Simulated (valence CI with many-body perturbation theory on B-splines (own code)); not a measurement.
## Bh XLV: calculated level list

Calculated by valence CI with perturbative core correlation (CI+MBPT): three valence electrons over a frozen Dirac-Fock core [Kr] 4d10 4f14, a basis of 11 s, 11 p, 10 d, 8 f, 5 g, 2 h functions for each j, with the one-electron correlation potential Σ1 (screened to all orders), the two-electron term Σ2, the three-electron term Σ3, Breit, model QED; selected single and double excitations, second order for the rest, scaled by the run's own slope (own B-spline code, finite nucleus).

The last digits are not significant, and no measured levels were compared; by estimate large intervals hold to a few tenths of a per cent, small ones and those within an open d or f shell to about a per cent. The list stops below the first excitations out of the core. The start configuration was taken from a lighter ion of the sequence.

Levels 1 to 7 of 7, with energies above the lowest level, (5s^2 5p1/2) J=1/2. "Leading %" is the weight of the configuration and term that name the level; weights of strongly mixed levels are sums over their largest components and can fall short. In the jj column 3d3/2^4 stands for four electrons in 3d with j = 3/2. Lifetimes count E1, E2, E3, M1 and M2 decay at the calculated energies, and are blank where another channel may lead or the interval is too uncertain; long ones can be off by a factor of two.

```
No.  Configuration  Term    J  E (cm⁻¹)  Leading %  Lifetime      g              Leading jj
  1         5s2 5p   2P°  1/2         0        100            0.659      5s^2 5p1/2 (100 %)
  2         5s 5p2    4P  1/2    817210         50   17.7 ps  2.073      5s 5p1/2^2 (100 %)
  3         5s2 5p   2P°  3/2   1618200        100   7.16 ns  1.330      5s^2 5p3/2 (100 %)
  4         5s 5p2    4P  3/2   2343000         88   30.0 ps  1.631  5s 5p1/2 5p3/2 (100 %)
  5         5s 5p2    2D  5/2   2401000         63   40.3 ps  1.339   5s 5p1/2 5p3/2 (99 %)
  6         5s 5p2    2D  3/2   2471500         59    539 fs  1.019   5s 5p1/2 5p3/2 (98 %)
  7         5s 5p2    2P  1/2   2476800         68    360 fs  1.292   5s 5p1/2 5p3/2 (99 %)
```

The ionisation energy to 5s2 1S_0 of the next ion comes out as 1937.6 eV. All 7 levels together are meant to be complete up to 2716500 cm⁻¹.

Run time: a run of the calculation behind this took 88 s of wall time on one thread of Arm Neoverse V2. The host was shared with other jobs, which can slow a run.
